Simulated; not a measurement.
Input (LC-wPBE/def2-TZVPD):

Input:
```yaml
crystal:
  periodic: [false, false, false]
  atoms:
    - {symbol: C, position_ang: [-2.68123845, -0.65613258, -0.67488810]}
    - {symbol: C, position_ang: [-1.33649306, 0.06770196, -0.63759386]}
    - {symbol: C, position_ang: [-1.40607006, 1.31607737, 0.24005172]}
    - {symbol: C, position_ang: [-0.22056100, -0.88944582, -0.16564680]}
    - {symbol: C, position_ang: [1.14994023, -0.31625024, -0.26371769]}
    - {symbol: C, position_ang: [1.98996841, -0.09123223, 0.81007226]}
    - {symbol: C, position_ang: [3.25504564, 0.45214273, 0.73465998]}
    - {symbol: H, position_ang: [-2.64608742, -1.52941083, -1.32969742]}
    - {symbol: H, position_ang: [-3.47377418, 0.00317517, -1.03449624]}
    - {symbol: H, position_ang: [-2.96319789, -0.99915892, 0.32453801]}
    - {symbol: H, position_ang: [-1.08916990, 0.38118246, -1.65861469]}
    - {symbol: H, position_ang: [-1.65242950, 1.04652935, 1.27127186]}
    - {symbol: H, position_ang: [-0.45392818, 1.84780530, 0.25475381]}
    - {symbol: H, position_ang: [-2.17528510, 2.00381371, -0.11680449]}
    - {symbol: H, position_ang: [-0.42583170, -1.19121856, 0.86672849]}
    - {symbol: H, position_ang: [-0.28022650, -1.79962318, -0.77592960]}
    - {symbol: H, position_ang: [1.49881132, -0.04028444, -1.25589027]}
    - {symbol: H, position_ang: [1.61760725, -0.36679407, 1.79425870]}
    - {symbol: H, position_ang: [3.68131382, 0.74656652, -0.21628816]}
    - {symbol: H, position_ang: [3.85864761, 0.60025057, 1.61854513]}
basis:
  gaussian:
    orbitals: def2-TZVPD
hamiltonian:
  xc: {name: LC-wPBE}
magnetization: {spin_polarized: true, initial_magnetization: 1}
output: {forces: true}
```

Output:

```
Functional definition: LC-wPBE
integrals: 0.56 GiB planned
1881 factors; their error is unknown
integrals: 0.60 GiB planned
975 factors; integrals over basis functions are off by at most 1.1e-5 eV
0.55 GiB of the device are held for the grids
3.16 GiB of device memory are held for the factors and their scratch space
mean field: 3.62 GiB planned
mean field evaluation 1: about -7461.0972 eV, gradient 3.8e1 eV
mean field evaluation 2: about -7465.3050 eV, gradient 2.4e1 eV
mean field evaluation 4: about -7467.8836 eV, gradient 1.5e0 eV
mean field evaluation 8: about -7467.9224 eV, gradient 1.4e-1 eV
mean field evaluation 16: about -7467.8258 eV, gradient 9.7e-3 eV
mean field -7467.82575110 eV, -274.4375344786 hartree, gradient 6.6e-5 eV, S^2 0.818385; 0 other end points of the search recorded, 0 dependent functions left out
the calculation of the forces begins
reference -7467.82575111 eV, -274.4375344791 hartree; 28, 27 occupied and 348, 349 virtual orbitals, 1881 factors
Total energy: -7467.82575111 eV, -274.4375344791 hartree
Atom 0 at    -2.681238    -0.656133    -0.674888 Å, force     0.190939     0.093497     0.037368 eV/Å
Atom 1 at    -1.336493     0.067702    -0.637594 Å, force     0.061213    -0.073549     0.162063 eV/Å
Atom 2 at    -1.406070     1.316077     0.240052 Å, force    -0.017184    -0.199655    -0.096973 eV/Å
Atom 3 at    -0.220561    -0.889446    -0.165647 Å, force    -0.231277     0.133220    -0.060932 eV/Å
Atom 4 at     1.149940    -0.316250    -0.263718 Å, force     0.070288     0.071472     0.077042 eV/Å
Atom 5 at     1.989968    -0.091232     0.810072 Å, force    -0.000426    -0.004551    -0.056492 eV/Å
Atom 6 at     3.255046     0.452143     0.734660 Å, force    -0.170597    -0.067973    -0.065137 eV/Å
Atom 7 at    -2.646087    -1.529411    -1.329697 Å, force     0.008990     0.016009     0.006719 eV/Å
Atom 8 at    -3.473774     0.003175    -1.034496 Å, force     0.020766    -0.001200     0.004771 eV/Å
Atom 9 at    -2.963198    -0.999159     0.324538 Å, force     0.014318     0.010503    -0.013842 eV/Å
Atom 10 at    -1.089170     0.381182    -1.658615 Å, force    -0.005957    -0.002783     0.014476 eV/Å
Atom 11 at    -1.652429     1.046529     1.271272 Å, force    -0.000696    -0.004602    -0.023280 eV/Å
Atom 12 at    -0.453928     1.847805     0.254754 Å, force     0.001967    -0.005928    -0.009720 eV/Å
Atom 13 at    -2.175285     2.003814    -0.116804 Å, force     0.009138    -0.013166    -0.003214 eV/Å
Atom 14 at    -0.425832    -1.191219     0.866728 Å, force     0.002089     0.009310    -0.007525 eV/Å
Atom 15 at    -0.280226    -1.799623    -0.775930 Å, force     0.022745     0.037171     0.026684 eV/Å
Atom 16 at     1.498811    -0.040284    -1.255890 Å, force     0.017564     0.007368    -0.019814 eV/Å
Atom 17 at     1.617607    -0.366794     1.794259 Å, force    -0.000407    -0.005931     0.018005 eV/Å
Atom 18 at     3.681314     0.746567    -0.216288 Å, force    -0.001974     0.001989    -0.035989 eV/Å
Atom 19 at     3.858648     0.600251     1.618545 Å, force     0.008504    -0.001201     0.045791 eV/Å
Dipole moment:    -0.093379    -0.014296    -0.049052 e Å
```

It need not be the lowest isomer of its formula.
